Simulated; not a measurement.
All-electron atom: Th+ in [Rn] 6d1 7s2. Calculated with a radial shooting solver on a logarithmic mesh with Libxc functionals: Dirac Kohn-Sham, PBE, spin-unpolarised, spherical densities, finite nucleus; open shells fill j = l - 1/2 first; Fermi nuclear charge, rms radius 5.7848 fm.

Normalised radial functions P(r) = r R(r) (large component), r in bohr:

r           7s1/2    6d5/2
0.001729   0.0331   0.0000
0.002794   0.0418   0.0001
0.004552   0.0482   0.0003
0.007356   0.0457   0.0011
0.01189    0.0251   0.0039
0.01937   -0.0200   0.0130
0.0313    -0.0675   0.0374
0.05098   -0.0516   0.0877
0.08239    0.0592   0.1366
0.1332     0.0839   0.0773
0.2169    -0.1113  -0.1345
0.3505    -0.0370  -0.1443
0.5665     0.2075   0.2114
0.9229    -0.1591   0.2192
1.491     -0.2329  -0.3452
2.43       0.4164  -0.6549
3.926      0.5752  -0.4207
6.345      0.1922  -0.1076
10.34      0.0130  -0.0069

7s1/2: eigenvalue -10.030 eV, 6 radial nodes at r = 0.0160, 0.0656, 0.168, 0.370, 0.792, 1.81 bohr, <r> = 3.73 bohr, 90 % of the charge inside 5.32 bohr. 6d5/2 (empty): eigenvalue -9.185 eV, 3 radial nodes at r = 0.162, 0.436, 1.14 bohr, <r> = 2.91 bohr, 90 % of the charge inside 4.38 bohr.

The run behind this needed 0.23 s (wall time) on one thread (processor not recorded).
